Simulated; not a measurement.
Someone proposes this structure and relaxes it. ClH3O2Si2, drawn as O[Si@H]1O[Si@@H]1Cl.

```xyz
8

Si    -0.7233     0.3985    -0.2251
O      0.3714     0.7350     1.0590
Si     1.3379    -0.3412     0.1286
Cl     2.8404     0.7313    -0.8591
O     -1.9624    -0.6440     0.3417
H     -1.1105     1.6608    -0.8723
H      1.6372    -1.5512     0.9087
H     -2.3906    -0.9894    -0.4815
```
Charge 0, spin multiplicity 1.

What does the optimisation end at, by PBE0/def2-TZVP, restricted?

After 20 energy evaluations the energy has fallen by 11.5 kcal/mol and the intended bonds are there. The end point (C1): minimum.

Final geometry:
Bond lengths (Å): Si1–O2 1.682, Si1–Si3 2.186, Si1–O5 1.631, Si1–H6 1.483, O2–Si3 1.689, Si3–Cl4 2.046, Si3–H7 1.478, O5–H8 0.959; angles (°): O2–Si1–Si3 49.7, O2–Si1–O5 115.2, O2–Si1–H6 113.8, Si3–Si1–O5 124.4, Si3–Si1–H6 125.9, O5–Si1–H6 109.3, Si1–O2–Si3 80.9, Si1–Si3–O2 49.4, Si1–Si3–Cl4 125.1, Si1–Si3–H7 128.6, O2–Si3–Cl4 114.2, O2–Si3–H7 113.9, Cl4–Si3–H7 106.3, Si1–O5–H8 118.1.

Another start of this set ends 3.66 kcal/mol lower at this level (bonds 1 Cl–Si, 1 H–O, 2 H–Si, 3 O–Si; C1). Bonds are judged by distance (1.2 times the sum of covalent radii, 1.32 for bridging hydrogen, 1.5 where pieces are held stiffly; atoms across a flat four-ring of two O, N, S or halogen bridges, and doubly bridged s-block atoms, are not joined).
